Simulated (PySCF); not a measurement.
## Basis-set dependence of population analyses: `CC#C[SiH2]P`

Compound: C3H7PSi.
Bonds: C1–C2, C2–C3 (triple), C3–Si4, Si4–P5. Hydrogens: H6, H7, H8 on C1; H9, H10 on Si4; H11, H12 on P5.

PBE0 throughout (PySCF), one geometry, spherical d and f functions. Isolated species at its PBE0-D3(BJ)/def2-SVP geometry (one conformer only). Atoms taken as equivalent share a column and are averaged. The first 7 of 8 kinds of atom are listed.

Mulliken charges (e):

```csv
basis,functions,C1,C2,C3,Si4,P5,H6/H7/H8,H9/H10
STO-3G,40,-0.253,-0.055,-0.259,+0.477,+0.149,+0.103,-0.108
6-31G,67,-0.549,+0.018,-0.368,+0.536,-0.130,+0.211,-0.074
pcSseg-0,67,-0.592,-0.268,-0.400,+0.612,-0.367,+0.271,-0.007
6-31G*,92,-0.656,+0.335,-0.409,+0.291,-0.213,+0.220,-0.050
cc-pVDZ,113,-0.020,+0.043,-0.370,+0.209,-0.141,+0.088,-0.034
def2-SVP,113,+0.007,-0.010,-0.401,+0.342,-0.130,+0.079,-0.046
aug-cc-pVDZ,186,+0.306,-0.015,-0.215,-0.357,-1.036,-0.002,+0.250
"6-311+G(2d,p)",193,-0.877,+0.857,-0.603,+0.247,-0.222,+0.178,-0.046
def2-TZVP,209,-0.470,-0.085,-0.082,+0.244,-0.253,+0.163,-0.012
cc-pVTZ,256,-0.314,-0.004,-0.176,+0.248,-0.161,+0.126,-0.029
IGLO-III,263,-0.319,-0.120,-0.163,+0.627,-0.093,+0.144,-0.147
```

IAO charges (e):

```json
{"basis": "STO-3G", "functions": "40", "C1": "-0.418", "C2": "-0.025", "C3": "-0.323", "Si4": "+0.572", "P5": "+0.048", "H6/H7/H8": "+0.154", "H9/H10": "-0.110"}
{"basis": "6-31G", "functions": "67", "C1": "-0.453", "C2": "+0.016", "C3": "-0.352", "Si4": "+0.465", "P5": "-0.124", "H6/H7/H8": "+0.179", "H9/H10": "-0.064"}
{"basis": "pcSseg-0", "functions": "67", "C1": "-0.445", "C2": "+0.014", "C3": "-0.356", "Si4": "+0.456", "P5": "-0.153", "H6/H7/H8": "+0.177", "H9/H10": "-0.057"}
{"basis": "6-31G*", "functions": "92", "C1": "-0.434", "C2": "+0.019", "C3": "-0.385", "Si4": "+0.583", "P5": "-0.096", "H6/H7/H8": "+0.173", "H9/H10": "-0.102"}
{"basis": "cc-pVDZ", "functions": "113", "C1": "-0.434", "C2": "+0.013", "C3": "-0.383", "Si4": "+0.579", "P5": "-0.104", "H6/H7/H8": "+0.174", "H9/H10": "-0.101"}
{"basis": "def2-SVP", "functions": "113", "C1": "-0.426", "C2": "+0.017", "C3": "-0.382", "Si4": "+0.587", "P5": "-0.098", "H6/H7/H8": "+0.170", "H9/H10": "-0.105"}
{"basis": "aug-cc-pVDZ", "functions": "186", "C1": "-0.442", "C2": "+0.009", "C3": "-0.385", "Si4": "+0.584", "P5": "-0.112", "H6/H7/H8": "+0.177", "H9/H10": "-0.100"}
{"basis": "6-311+G(2d,p)", "functions": "193", "C1": "-0.445", "C2": "+0.011", "C3": "-0.396", "Si4": "+0.609", "P5": "-0.100", "H6/H7/H8": "+0.178", "H9/H10": "-0.108"}
{"basis": "def2-TZVP", "functions": "209", "C1": "-0.444", "C2": "+0.012", "C3": "-0.397", "Si4": "+0.617", "P5": "-0.101", "H6/H7/H8": "+0.178", "H9/H10": "-0.111"}
{"basis": "cc-pVTZ", "functions": "256", "C1": "-0.445", "C2": "+0.013", "C3": "-0.393", "Si4": "+0.605", "P5": "-0.107", "H6/H7/H8": "+0.178", "H9/H10": "-0.107"}
{"basis": "IGLO-III", "functions": "263", "C1": "-0.446", "C2": "+0.011", "C3": "-0.396", "Si4": "+0.613", "P5": "-0.098", "H6/H7/H8": "+0.178", "H9/H10": "-0.110"}
```

Hirshfeld charges (e):

| basis | functions | C1 | C2 | C3 | Si4 | P5 | H6/H7/H8 | H9/H10 |
| --- | --- | --- | --- | --- | --- | --- | --- | --- |
| STO-3G | 40 | -0.006 | -0.079 | -0.190 | +0.345 | +0.078 | +0.031 | -0.078 |
| 6-31G | 67 | -0.069 | -0.024 | -0.199 | +0.272 | -0.029 | +0.060 | -0.062 |
| pcSseg-0 | 67 | -0.075 | -0.026 | -0.201 | +0.292 | -0.022 | +0.060 | -0.066 |
| 6-31G* | 92 | -0.070 | -0.021 | -0.189 | +0.267 | -0.032 | +0.061 | -0.067 |
| cc-pVDZ | 113 | -0.083 | -0.023 | -0.189 | +0.282 | -0.014 | +0.063 | -0.073 |
| def2-SVP | 113 | -0.088 | -0.019 | -0.189 | +0.284 | -0.010 | +0.063 | -0.075 |
| aug-cc-pVDZ | 186 | -0.099 | -0.024 | -0.192 | +0.287 | -0.016 | +0.066 | -0.070 |
| 6-311+G(2d,p) | 193 | -0.090 | -0.026 | -0.194 | +0.285 | -0.012 | +0.065 | -0.070 |
| def2-TZVP | 209 | -0.094 | -0.022 | -0.190 | +0.281 | -0.017 | +0.066 | -0.071 |
| cc-pVTZ | 256 | -0.095 | -0.021 | -0.189 | +0.281 | -0.017 | +0.066 | -0.071 |
| IGLO-III | 263 | -0.099 | -0.026 | -0.190 | +0.281 | -0.007 | +0.066 | -0.070 |

Q: Which scheme is steadiest as the basis changes?

A: Largest range over the bases for any column: Hirshfeld 0.11 e, IAO 0.20 e, Mulliken 1.19 e. Hirshfeld charges move least and Mulliken charges most, counted in e. Without the minimal STO-3G basis the ranges are Hirshfeld 0.03, IAO 0.16, Mulliken 1.18 e.

Q: How much do the charges still move between the two largest bases, cc-pVTZ and IGLO-III?

A: At most, over all atoms: Mulliken 0.379 e, IAO 0.009 e, Hirshfeld 0.009 e.

Q: What do the same runs give for the total energy, the frontier levels and the dipole moment?

A: 
```
        basis  energy (Eh)  HOMO (eV)  LUMO (eV)  μ (D)
       STO-3G    -740.3147      -4.48       4.41   0.87
        6-31G    -748.7918      -7.08       0.04   2.99
     pcSseg-0    -747.9092      -7.32      -0.14   3.10
       6-31G*    -748.8816      -7.07      -0.01   2.69
      cc-pVDZ    -748.9279      -7.10       0.03   2.42
     def2-SVP    -748.6422      -7.17      -0.01   2.54
  aug-cc-pVDZ    -748.9361      -7.19      -0.32   2.36
6-311+G(2d,p)    -748.9775      -7.22      -0.30   2.41
    def2-TZVP    -748.9887      -7.20      -0.18   2.39
      cc-pVTZ    -748.9916      -7.19      -0.14   2.39
     IGLO-III    -748.9899      -7.19      -0.12   2.29
```

The dipole is fixed by the density alone, so its range of 2.23 D shows that the density itself changes with the basis, not only its division among atoms.

Timing: 11 timed runs behind this (inputs of 12 atoms) took 4.5 to 29 s of wall time each (median 10 s), on one thread of Arm Neoverse N1 or Arm Neoverse V1. Among them: PBE0/pcSseg-0 NMR shielding, 4.5 s; PBE0/6-31G* NMR shielding, 8 s; PBE0/cc-pVDZ NMR shielding, 8.7 s; PBE0/aug-cc-pVDZ NMR shielding, 18 s; PBE0/def2-TZVP NMR shielding, 20 s; PBE0/cc-pVTZ NMR shielding, 29 s. The times give a sense of scale, and aren't a controlled comparison. The hosts were shared, so the times are rough.
